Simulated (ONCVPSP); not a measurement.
**Tm (Z = 69): variants of one ONCV potential**

Base potential:

Tm, optimised norm-conserving Vanderbilt (ONCV), made with ONCVPSP 4.0.1 (PBEsol, fully relativistic). Core [Xe], reference 4f13 6s1.75 (charge +0.25). Waves: 6s: rc 3.55 bohr, ncon 4, nbas 8, qcut 2.4 1/bohr, 1 projector; p scattering state at 0.31 Ha: rc 3.55 bohr, ncon 3, nbas 7, qcut 1.9 1/bohr, 2 projectors, debl 2.2 Ha; d scattering state at 0.09 Ha: rc 2.75 bohr, ncon 4, nbas 7, qcut 3 1/bohr, 2 projectors, debl 1.5 Ha; 4f: rc 1.25 bohr, ncon 4, nbas 9, qcut 13.6 1/bohr, 1 projector. Local part: polynomial inside 1.15 bohr (lpopt 5, dvloc0 2 Ha). Core correction: none.

Open shells are filled in proportion to 2j + 1.

In the p channel the program set the typed energies aside and used 0.050, 2.250 Ha (j = l + 1/2; the other j can differ). In the d channel the program set the typed energies aside and used 0.050, 1.550 Ha (j = l + 1/2; the other j can differ).

Cutoffs, loose and tight: the cutoffs (Ha) at which the residual kinetic energy of the hardest occupied pseudo-wave falls to 1 and 0.1 mHa per electron. They do not see the model core or the augmentation charge, which bear on the density cutoff. Test errors are all-electron minus pseudo excitation energies from the reference, over the configurations 4f13 6s2; 4f13 6s1; 4f13 6s0; 4f13 6s0 6p1. A dash means not determined; rows that change the core or the reference have their own tests.

A true bound ghost makes a file unfit for plane-wave use even where its test errors are small: the radial tests pick states by their node count and pass the ghost by.

```tsv
change	outcome	cutoff, loose	cutoff, tight	bound ghosts	GHOST(+) flags above zero	largest test error (meV)
base	generated, projector energies reset by the program	81 Ha	98 Ha	s, p3/2, p1/2	p3/2, d5/2, d3/2	tests left out (the all-electron energies of this program are off by 10 to 40 meV for near-neutral 4f atoms)
scalar-relativistic	generated, projector energies reset by the program	81 Ha	91 Ha	s, p	p, d	tests left out (the all-electron energies of this program are off by 10 to 40 meV for near-neutral 4f atoms)
d: qcut 2.7	generated, projector energies reset by the program	81 Ha	98 Ha	s, p3/2, p1/2	p3/2, d5/2, d3/2	tests left out (the all-electron energies of this program are off by 10 to 40 meV for near-neutral 4f atoms)
core correction Teter function, fcfact 5.5, rcfact 1.05	generated, projector energies reset by the program	81 Ha	98 Ha	s, p3/2, p1/2	p3/2, d5/2, d3/2	tests left out (the all-electron energies of this program are off by 10 to 40 meV for near-neutral 4f atoms)
core [Kr] 4d10, valence charge 23; reference 4f13 5s2 5p6 6s1 6p1; waves now 5s+6s: rc 2.15 bohr, ncon 4, nbas 9, qcut 4.4 1/bohr, 2 projectors; 5p+6p: rc 2.20 bohr, ncon 4, nbas 7, qcut 5.5 1/bohr, 2 projectors; d scattering state at 0.33 Ha: rc 1.90 bohr, ncon 4, nbas 8, qcut 4.3 1/bohr, 2 projectors, debl 3.6 Ha; 4f: rc 1.05 bohr, ncon 4, nbas 8, qcut 19.6 1/bohr, local; local potential the f channel	failed: oncvpsp_r: lschvkbb convergence ERROR, n= 4 l= 3	–	–	–	–	–
reference 4f13 6s2	generated, projector energies reset by the program	82 Ha	191 Ha	s, p3/2, p1/2	p3/2, d5/2, d3/2	tests left out (the all-electron energies of this program are off by 10 to 40 meV for near-neutral 4f atoms)
f: rc 1.24	generated, projector energies reset by the program	82 Ha	109 Ha	s, p3/2, p1/2	p3/2, d5/2, d3/2	tests left out (the all-electron energies of this program are off by 10 to 40 meV for near-neutral 4f atoms)
s: qcut 2.3; p: qcut 1.8; d: qcut 2.8; f: qcut 12.9	generated, projector energies reset by the program	77 Ha	167 Ha	s, p3/2, p1/2	p3/2, d5/2, d3/2	tests left out (the all-electron energies of this program are off by 10 to 40 meV for near-neutral 4f atoms)
```

What comes out with this change to the base: functional LDA (Perdew-Zunger)?

outcome: generated, projector energies reset by the program; cutoff, loose: 82 Ha; cutoff, tight: 95 Ha; bound ghosts: s, p3/2, p1/2; GHOST(+) flags above zero: p3/2, d5/2, d3/2; largest test error (meV): tests left out (the all-electron energies of this program are off by 10 to 40 meV for near-neutral 4f atoms).

What comes out with this change to the base: all radii scaled by about 0.83 (s 2.96, p 2.96, d 2.30, f 1.04 bohr); local potential polynomial inside 0.96 bohr (lpopt 5, dvloc0 2 Ha)?

outcome: failed: ERROR pspot: first pseudo wave function has node, program will stop. Cause: the optimised pseudo-wave of the first projector has a node, so the radial equation cannot be inverted for a potential.

Time and hardware: 9 timed runs behind this (2 unconverged or failed) lasted 0.66 to 9.1 s of wall time each (median 8.8 s), on one thread (processor not recorded).
